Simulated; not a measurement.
The numbers below are computed, except where a source is named.
All-electron atom: the curium ion Cm3+ in [Rn] 5f7. Code: a radial shooting solver on a logarithmic mesh with Libxc functionals. Model: non-relativistic Kohn-Sham, PBE, spin-polarised, spherical densities, point nucleus; open shells are filled with parallel spins first (spin-orbit coupling, left out, can overturn this in heavy ions); relativity is left out, which matters for an element this heavy.

Radial electron density D(r) = 4 pi r^2 rho(r):

```
   r/bohr * D(r) (the largest magnitude, 180, reaches the edge; | marks zero)
0.0007006 |*
0.0008092 |*
 0.000942 | *
 0.001088 | *
 0.001256 |  *
 0.001463 |   *
 0.001689 |    *
 0.001966 |      *
 0.002271 |       *
 0.002644 |         *
 0.003053 |            *
 0.003526 |               *
 0.004105 |                  *
 0.004741 |                     *
 0.005519 |                         *
 0.006374 |                             *
 0.007361 |                                *
  0.00857 |                                   *
 0.009897 |                                    *
  0.01152 |                                     *
  0.01331 |                                     *
  0.01537 |                                    *
  0.01789 |                                   *
  0.02066 |                                   *
  0.02405 |                                    *
  0.02778 |                                       *
  0.03234 |                                            *
  0.03735 |                                                 *
  0.04313 |                                                     *
  0.05021 |                                                      *
  0.05799 |                                                    *
  0.06751 |                                                *
  0.07796 |                                              *
  0.09004 |                                                *
   0.1048 |                                                   *
   0.1211 |                                                     *
   0.1409 |                                                  *
   0.1628 |                                           *
   0.1895 |                                     *
   0.2188 |                                   *
   0.2527 |                                      *
   0.2942 |                                        *
   0.3398 |                                   *
   0.3955 |                         *
   0.4568 |                *
   0.5276 |             *
   0.6142 |             *
   0.7093 |            *
   0.8257 |          *
   0.9536 |       *
    1.101 |     *
    1.282 |   *
    1.481 |  *
    1.724 |  *
    1.991 | *
    2.318 |*
    2.676 *
    3.091 *
    3.598 *
    4.156 *
    4.838 *
    5.587 *
```

D(r) has 5 maxima, at r = 0.0118, 0.0486, 0.121, 0.283, 0.655 bohr, and minima at 0.0200, 0.0799, 0.210, 0.562 bohr, inside which lie 1.91, 11.43, 31.16, 62.37 electrons.

The run behind this took 0.3 s (wall time) on one thread (processor not recorded).
